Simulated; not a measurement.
Input (CCSD(T)/def2-SVPD):

Input:
```yaml
crystal:
  periodic: [false, false, false]
  atoms:
    - {symbol: Sn, position_ang: [0.01114602, -0.00128202, 0.95658782]}
    - {symbol: Br, position_ang: [0.97803194, 1.68007376, -0.69251525]}
    - {symbol: Br, position_ang: [-0.99395483, -1.67824230, -0.67403877]}
basis:
  gaussian:
    orbitals: def2-SVPD
total_charge: -1
magnetization: {spin_polarized: true, initial_magnetization: 1}
correlation: {method: ccsd_t, electrons: outside_noble_gas}
```

Output:

```
Functional definition: HF
integrals: 0.33 GiB planned
1212 factors; integrals over basis functions are off by at most 2.5e-4 eV
mean field: 1.14 GiB planned
mean field evaluation 1: about -145790.4423 eV, gradient 9.3e0 eV
mean field evaluation 2: about -145790.4873 eV, gradient 9.3e0 eV
mean field evaluation 4: about -145791.2130 eV, gradient 1.1e0 eV
mean field evaluation 8: about -145791.2505 eV, gradient 8.5e-2 eV
mean field evaluation 16: about -145791.0406 eV, gradient 4.6e0 eV
mean field evaluation 32: about -145789.0273 eV, gradient 1.9e-1 eV
mean field evaluation 64: about -145788.7148 eV, gradient 1.9e0 eV
mean field -145791.25081244 eV, -5357.7296464982 hartree, gradient 3.8e-6 eV, S^2 0.770383; 1 other end points of the search recorded, 0 dependent functions left out
determinant -145791.25081244 eV, -5357.7296464982 hartree, with singles and doubles -145800.62426095 eV, -5358.0741143772 hartree
determinant -145789.03010735 eV, -5357.6480370914 hartree, with singles and doubles -145798.67530563 eV, -5358.0024915903 hartree
37 core orbitals not correlated
reference -145791.25081244 eV, -5357.7296464982 hartree; 10, 9 occupied and 67, 68 virtual orbitals, 1212 factors
second order -8.58938482 eV of doubles, -0.00000000 eV of singles
coupled cluster: 0.50 GiB planned
cycle   1  -9.36005119 eV  change   -1.8e-1 eV  update   2.5e-2
cycle   2  -9.37340611 eV  change   -1.3e-2 eV  update   6.8e-3
cycle   3  -9.37571475 eV  change   -2.3e-3 eV  update   3.3e-3
cycle   4  -9.37635494 eV  change   -6.4e-4 eV  update   8.4e-4
cycle   5  -9.37648849 eV  change   -1.3e-4 eV  update   3.2e-4
cycle   6  -9.37659494 eV  change   -1.1e-4 eV  update   1.4e-4
cycle   7  -9.37662426 eV  change   -2.9e-5 eV  update   5.6e-5
cycle   8  -9.37662437 eV  change   -1.1e-7 eV  update   2.1e-5
perturbative correction -0.29529176 eV, -0.0108517721 hartree
Total energy: -145800.92272858 eV, -5358.0850828602 hartree
```
